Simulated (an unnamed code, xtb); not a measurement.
One start, two levels: Ga(Me)(NH2) (intended: SMILES [CH3][Ga][NH2]), flat 2D drawing taken as the geometry.

```xyz
8

Ga     0.9837    -0.3382    -0.1196
C     -0.0883     1.1304    -1.0343
H     -0.6618     1.9161    -1.5237
H      0.7734     1.3744    -1.6524
H     -0.9499     0.8864    -0.4164
N      0.1239    -1.4679     1.3390
H      0.6602    -2.2027     1.7968
H     -0.8410    -1.2986     1.6106
```
Charge 0, spin multiplicity 2.

With GFN2-xTB as run in xtb 6.7.1 the first stationary point (minimum) lies 318.3 kJ/mol below the start; the intended bonds are there; point group C1.

What does PBE0/def2-TZVP, unrestricted in the unnamed code give from the same start?

The same connectivity: the first stationary point (minimum) lies 384.1 kJ/mol below the start; the intended bonds are there; point group Cs.
Distances (Å): Ga1–C2 1.997, Ga1–N6 1.833, C2–H3 1.091, C2–H4 1.091, C2–H5 1.093, N6–H7 1.006, N6–H8 1.009; angles (°): C2–Ga1–N6 117.6, Ga1–C2–H3 109.9, Ga1–C2–H4 110.1, Ga1–C2–H5 109.5, H3–C2–H4 108.4, H3–C2–H5 109.5, H4–C2–H5 109.5, Ga1–N6–H7 124.2, Ga1–N6–H8 124.2, H7–N6–H8 111.7. The run left the plane of its flat start without a push: numerical noise or an electronic solution of lower symmetry broke it.
GFN2-xTB: This xTB method has no spin polarisation; the multiplicity only sets the occupations.
PBE0: <S²> = 0.75. Bonds are judged by distance (1.2 times the sum of covalent radii, 1.32 for bridging hydrogen, 1.5 where pieces are held stiffly; atoms across a flat four-ring of two O, N, S or halogen bridges, and doubly bridged s-block atoms, are not joined).
